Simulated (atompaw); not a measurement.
# neptunium (Np): PAW (atompaw) pseudisation with PBE, scalar-relativistic reference atom.

neptunium (Np), PAW, made with atompaw 4.2.0.5 (PBE, scalar-relativistic). Core [Xe] 4f14 5d10, reference 5f4 6s2 6p6 6d1 7s2 7p0. Waves: 6s (bound): rc 2.25 bohr; 7s (bound): rc 2.85 bohr; 6p (bound): rc 2.50 bohr; 7p (bound, empty): rc 2.75 bohr; 6d (bound): rc 2.85 bohr; 6d channel at 0.45 Ry: rc 2.85 bohr; 5f (bound): rc 2.85 bohr; 5f channel at 0.25 Ry: rc 2.85 bohr. Local part: vpsmatchnc scheme with l = 4 at 0 Ry, radius 2.75 bohr. Core correction: smooth core density matched at 2.50 bohr. Augmentation charge: sinc compensation charge, radius 2.85 bohr; PAW radius 2.85 bohr; waves and projectors: custom rrkj gramschmidtortho.

Is a potential produced?

No. atompaw 4.2.0.5 stopped with "atompaw: The overlap operator has at least one negative eigenvalue!": the overlap operator built from these waves and projectors is not positive definite.

Time and hardware: the atompaw run behind this lasted 24 s of wall time on one thread (processor not recorded).
